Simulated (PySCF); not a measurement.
Ag(en)F2, C2H8AgF2N2 (doublet state).
Cartesian coordinates in Å at the PBE0-D3(BJ)/def2-SVP level; atoms count from 1:
```
atom  x, y, z in Å
Ag1   -1.2894   -1.2951   -0.0042
N2     0.9628   -1.0548    0.0746
C3     1.2944    0.3119   -0.3067
C4     0.3039    1.2937    0.3134
N5    -1.0586    0.9571   -0.0782
H6     1.2647   -1.2859    1.0200
H7     1.3466   -1.7656   -0.5446
H8     2.3224    0.6043   -0.0277
H9     1.2307    0.3799   -1.4051
H10    0.3656    1.2237    1.4117
H11    0.5926    2.3249    0.0423
H12   -1.2847    1.2608   -1.0242
H13   -1.7757    1.3351    0.5373
F14   -3.2612   -1.0241    0.0049
F15   -1.0141   -3.2659   -0.0134
```

The calculation used PBE0-D3(BJ)/def2-SVP geometry optimisation, gas phase, def2 core potentials past Kr (PySCF).

(1) Which atoms are bound to Ag1, and at what distances?

(2) List the angles at Ag1.

(3) Describe the arrangement about Ag1 in numbers.

(4) What are the other bond lengths?

(5) Give some angles away from the centre.

(6) What are the rotational constants (commonest isotopes, rigid rotor)?

## Answers

(1) 4 atoms: F15 1.990 Å, F14 1.990 Å, N5 2.265 Å, N2 2.266 Å. The nearest atom not counted as bound is H13, at 2.73 Å (others tie with it).

(2) 
```tsv
angle	degrees	distance of the outer atoms (Å)
N5–Ag1–F15	166.0	4.22
N2–Ag1–F14	165.9	4.22
F14–Ag1–F15	105.8	3.17
N2–Ag1–F15	88.1	2.97
N5–Ag1–F14	88.0	2.96
N2–Ag1–N5	78.1	2.86
```

(3) Angles from 78.1° to 166.0°; τ4 = (360° − α − β)/141° = 0.20 with α and β the two widest (0 for a square, 1 for a tetrahedron).

(4) N2–C3, C4–N5 1.457 Å; N2–H6 and 3 like bonds 1.018 Å; C3–C4 1.526 Å; C3–H8 and 3 like bonds 1.103 Å.

(5) Ag1–N2–C3 108.5°, N2–C3–C4 110.4°.

(6) A = 2611, B = 1344, C = 916.5 MHz: an asymmetric top.

Point group: C2 (tolerance 0.08 Å). Charge 0, doublet. ⟨S²⟩ = 0.756 (exact for a doublet: 0.75). Stationary, but not proved a minimum.

Caution for open-shell metal species: one SCF solution and one stationary point were followed, and a lower state or a bent or distorted shape isn't ruled out.

Cost: the PBE0-D3(BJ)/def2-SVP geometry optimisation behind this (15 atoms in its input) took 3.3 min (wall time) on one thread (processor not recorded).
